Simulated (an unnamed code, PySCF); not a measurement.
C$_{4}$H$_{9}$In (SMILES C=[CH][In]([CH3])[CH3]), singlet, at a GFN2-xTB geometry (such geometries of metal compounds can be far from the true shape) (all electrons, no relativity), with bond 14-11 at 2.4 times its length. Base run: CASSCF(2,4)/STO-3G in PySCF.

PySCF was given this input:
```python
from pyscf import gto, scf, mcscf
import numpy

mol = gto.Mole()
mol.atom = '''
    In   -0.01243766   -0.00177321    0.26109512
    C    -0.44596024   -1.18213332    2.12456073
    H    -0.75776955   -2.19828824    1.88531980
    H    -1.23770923   -0.69201525    2.69150915
    H     0.44798250   -1.22276621    2.74728805
    C     0.63373524    2.14467512    0.35037603
    H     1.61903843    2.26544273   -0.09882046
    H     0.67803740    2.46931026    1.38952618
    H    -0.07152937    2.77785714   -0.18706022
    C    -0.21426436   -0.94686452   -1.75018962
    C     0.04833259   -0.25514078   -2.84693493
    H    -0.52956163   -1.98403387   -1.84146090
    H    -0.03557466   -0.67229438   -3.84575834
    H     0.80946789    2.23029219   -2.73687777
'''
mol.basis = 'sto-3g'
mol.verbose = 4
mol.build()

mf = scf.RHF(mol)
mf.kernel()
mc = mcscf.CASSCF(mf, 4, 2)
mc.fix_spin_(ss=0.0)
mc.kernel()
occ = numpy.linalg.eigvalsh(mc.fcisolver.make_rdm1(mc.ci, mc.ncas, mc.nelecas))[::-1]
ss = mc.fcisolver.spin_square(mc.ci, mc.ncas, mc.nelecas)[0]
print('natural occupations', occ.round(4), ' <S^2>', round(ss, 4))
```

Programs used: unnamed code, PySCF; a row that names a program was run with it.

Each row names what was changed in the base input (with any setting that the change needs).

```tsv
change	ΔE vs base (mEh)	natural occupations	<S^2> of the state
base	0.000	1.31 0.69 0.00 0.00	0.00
orbitals = fixed (CASCI)	…	…	0.00
active space = 10 electrons, 8 orbitals	…	…	0.00
code = unnamed; correction = SC-NEVPT2, all electrons	-241.2	-	-
correction = SC-NEVPT2	-241.4	1.31 0.69 0.00 0.00	0.00
active space = 2 electrons, 2 orbitals	0.006	1.31 0.69	0.00
conv_tol = 1e-5	0.006	1.31 0.69 0.00 0.00	0.00
fix_spin_ = off	0.000	1.31 0.69 0.00 0.00	0.00
state_average = 2 states	…	-	-
solver = newton	-0.008	1.31 0.69 0.00 0.00	0.00
code = unnamed	0.009	-	-
```

Task: What belongs in the gaps?

Result: 
- orbitals = fixed (CASCI), ΔE vs base (mEh): 25.077
- orbitals = fixed (CASCI), natural occupations: 1.35 0.65 0.00 0.00
- active space = 10 electrons, 8 orbitals, ΔE vs base (mEh): -65.823
- active space = 10 electrons, 8 orbitals, natural occupations: 2.00 1.99 1.97 1.87 1.31 0.69 0.13 0.03
- state_average = 2 states, ΔE vs base (mEh): 11.348

Active orbitals are taken around the Fermi level unless the row says otherwise; CASSCF can end in different local minima, and two programs can end on different orbitals. State-averaged rows give the lowest state.

The unnamed code warned in this series: the state or the total is in doubt.
